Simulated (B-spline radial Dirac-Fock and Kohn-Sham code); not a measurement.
Ds¹⁰¹⁺: eigenvalues, ΔSCF and the reference

System: Ds¹⁰¹⁺, [He] 2s2 2p5 (predicted ground configuration).

The density-functional columns are spherical, spin-unpolarised Dirac-Kohn-Sham results without Breit or QED terms: −ε is minus the orbital energy of the initial state and ΔSCF the difference of two total energies. The reference in the last column comes from Dirac-Fock (average of configuration) total-energy differences with a finite nucleus, the Breit interaction including its frequency dependence, and self-energy and vacuum-polarisation corrections. All numbers are from a radial atomic solver, in eV; a selection of levels is shown. The Kohn-Sham columns are given as differences from the reference. For the 1s level of heavy atoms much of the gap between ΔSCF and the reference is the Breit and QED part, -1338.3 eV here; for other levels the error of the functional can be larger.

```csv
level,LDA −ε − DF,LDA ΔSCF − DF,Dirac-Fock
K (1s),+229.8,+1393.8,194832.0
L1 (2s),-157.8,+130.0,48792.6
"L2,3 (2p)",-135.8,+158.7,41325.7
```

Values without a named source are computed, but for edge energies of neutral atoms, which are taken from tables.
